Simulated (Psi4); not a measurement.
trisilane (H8Si3), singlet, geometry from GFN2-xTB.

Psi4 was given this input:
```
memory 2 GB

molecule mol {
0 1
Si    1.844347    0.778114   -0.032315
Si    0.164165   -0.812706   -0.092287
Si   -1.998435   -0.015297    0.118937
H     3.199017    0.233124   -0.147584
H     1.701845    1.753556   -1.117068
H     1.816064    1.543718    1.217351
H     0.413797   -1.824509    0.949779
H     0.276432   -1.592490   -1.337797
H    -2.320290    0.952466   -0.933897
H    -2.193734    0.681556    1.393588
H    -3.034216   -1.048978    0.054940
}

set {
  basis sto-3g
  reference rhf
  puream true
}

energy('ccsd')
print_variables()
```

What does this run give for the nuclear repulsion energy, MP2 correlation energy, coupled-cluster correlation energy (without the perturbative part), total energy?


```yaml
nuclear_repulsion_energy: 193.8357 Eh
MP2 correlation energy: -0.1287 Eh
coupled-cluster correlation energy (without the perturbative part): -0.1816 Eh
total_energy: -861.6700 Eh
```
